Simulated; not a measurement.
The uranium ion U90+, configuration [He].

Method: non-relativistic Kohn-Sham, SCAN, spin-polarised, spherical densities, point nucleus; meta-GGA in the generalised Kohn-Sham scheme; relativity is left out, which matters for an element this heavy; computed with a radial shooting solver on a logarithmic mesh with Libxc functionals.

Energy parts (hartree):
total: -8406.6610
kinetic: 8406.6153
electron-nucleus: -16870.5001
Hartree: 114.5481
exchange-correlation: -57.3244

Orbitals (lengths in bohr, moments of r in powers of bohr; r(max) is where P^2 peaks):
\begin{tabular}{lrrrr}
orbital & occ. & eigenvalue (hartree) & r(max) & <1/r> \\ \hline
1s & 2 & -4155.745 & 0.01090 & 91.69 \\
\end{tabular}

The highest occupied level is 1s at -113084 eV. Virial ratio -V/T = 2.00001. Summed over all electrons, <r^2> = 0.0007153 bohr^2, which gives a Langevin (diamagnetic) susceptibility term of -0.000567 x 10^-6 cm^3/mol. The electron density at the nucleus is 4.923e+05 e/bohr^3. For comparison, the ionisation energy in NIST's Atomic Spectra Database is 129570 eV (theoretical). In exact Kohn-Sham theory the highest level is minus the ionisation energy; the functional's error, spin-orbit coupling or QED terms that a run lacks, the filling of open shells and the uncertainty of a tabulated value can all part the two.

Timing: the calculation behind this took 0.02 s of wall time on one thread (processor not recorded).
